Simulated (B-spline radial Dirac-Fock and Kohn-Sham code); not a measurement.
# Dipole and non-dipole photoemission parameters of Bh⁷⁺ 5p1/2

System: the Bh⁷⁺ ion, configuration 1s2 2s2 2p6 3s2 3p6 3d10 4s2 4p6 4d10 4f14 5s2 5p6 5d10 5f14 6s2 6p6 (predicted ground configuration); threshold 618.1 eV (orbital energy of the model). These are calculated numbers from a radial finite-basis atomic code; the model is Dirac-Hartree-Slater photoionisation with a Latter tail; cross sections with all multipoles, angular parameters from the dipole term and its interference with E2.

```tsv
hν (eV)	σ (kb)	β	γ	δ
850	18.2	0.192	0.043	0.073
925	15.0	0.047	0.021	0.081
965	13.7	0.004	0.039	0.082
1000	12.8	-0.017	0.068	0.081
1090	11.1	-0.014	0.180	0.073
1253.6	9.15	0.120	0.434	0.052
1800	6.43	0.744	0.966	-0.006
2530	4.72	1.213	1.005	-0.033
2984.4	3.94	1.366	0.897	-0.038
3290	3.54	1.438	0.810	-0.038
4630	2.42	1.609	0.463	-0.034
4680	2.39	1.613	0.452	-0.034
6550	1.52	1.689	0.163	-0.028
8480	1.03	1.710	0.045	-0.025
9251.7	0.901	1.712	0.031	-0.024
12000	?	?	?	?
12400	0.554	1.702	0.090	-0.020
13900	0.453	1.693	0.158	-0.019
```

Task: Give the values at 12000 eV.

Result: σ = 0.587 kb, β = 1.704, γ = 0.075, δ = -0.021.
